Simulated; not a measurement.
Geometry optimisation, RHF/def2-SVP.

The input (input.yaml):

```yaml
crystal:
  periodic: [false, false, false]
  atoms:
    - { symbol: Ta, position_ang: [0.0, 0.0, 0.0] }
    - { symbol: O, position_ang: [2.37, 0.0, 0.0] }
    - { symbol: H, position_ang: [2.7071, -0.5308, 0.7903] }
    - { symbol: F, position_ang: [0.0, 0.0, 1.93] }
    - { symbol: F, position_ang: [0.0, 0.0, -1.93] }
    - { symbol: O, position_ang: [-1.01, 1.7493, 0.0] }
    - { symbol: H, position_ang: [-1.4859, 1.8638, 0.8834] }
    - { symbol: F, position_ang: [-0.965, -1.6714, 0.0] }
    - { symbol: O, position_ang: [0.7315, -1.8635, 1.1725] }
    - { symbol: Al, position_ang: [0.0236, -3.4918, 1.0465] }
    - { symbol: H, position_ang: [0.7561, -4.5995, 0.228] }
    - { symbol: H, position_ang: [-1.3292, -3.8111, 1.7545] }
    - { symbol: H, position_ang: [1.9177, -1.1522, 0.725] }
basis:
  gaussian: { orbitals: def2-SVP }
hamiltonian:
  xc: hf
relax:
  f_tol: 0.15
  max_steps: 25
  restrain:
    - { distance: [0, 8], at: 2.02, k: 30.0 }
    - { distance: [12, 1], at: 1.01, k: 30.0 }
    - { distance: [0, 1], at: 3.22, k: 30.0 }
    - { distance: [12, 8], at: 2.21, k: 30.0 }
output:
  orbitals: {}
```

Launched with:

```bash
$ dft run input.yaml --threads 4 --pin off --max-ram 5120MiB --backend cpu --events-out ev --progress --plain --runs-dir out
```

Task: Where does it end, and by what steps?

Result: The run ended unconverged. The restraints hold the end off the free minimum; the threshold counts their pulls, which the force column leaves out. Restrained pairs: Ta1–O9 (2.32 → 1.98 Å), O2–H13 (1.43 → 0.97 Å), Ta1–O2 (2.37 → 3.20 Å), O9–H13 (1.45 → 2.22 Å). After 24 steps the energy has fallen by 7.192 eV (the restraints' own energy left out); F8 moved furthest, 1.81 Å.

```tsv
step	energy less start (eV)	largest force component (eV/Å)	accepted
0	0.0000	6.920	yes
1	0.0692	4.945	yes
2	-0.9938	5.693	yes
3	-3.3318	3.677	yes
4	-5.2201	2.716	yes
5	-6.1807	2.734	yes
6	-6.5754	2.370	yes
7	-6.8336	1.421	yes
8	-6.9437	1.266	yes
9	-7.0427	1.230	yes
10	-7.0839	1.181	yes
11	-7.0623	1.250	no
12	-7.1020	1.247	yes
13	-7.1086	1.271	yes
14	-7.1007	1.348	no
15	-7.1221	1.224	yes
16	-7.1343	1.243	yes
17	-7.1393	1.302	yes
18	-7.1567	1.258	yes
19	-7.1620	1.224	yes
20	-7.1557	1.249	no
21	-7.1701	1.352	yes
22	-7.1750	1.275	yes
23	-7.1811	1.462	yes
24	-7.1922	1.342	yes
```

```xyz
13
Properties=species:S:1:pos:R:3
Ta -0.628 -0.233 0.352
O 2.572 -0.369 0.232
H 2.857 -0.160 1.110
F 0.166 0.179 2.017
F -0.201 -0.381 -1.470
O -0.949 1.598 0.107
H -0.958 2.530 -0.020
F -2.389 -0.747 0.614
O 0.125 -2.044 0.586
Al 0.263 -3.720 0.845
H 1.717 -4.327 0.845
H -1.035 -4.578 1.093
H 2.176 -1.256 0.290
```

The run took 65 s on 4 threads of Arm Neoverse V2, on a shared host, peak memory 0.49 GiB.
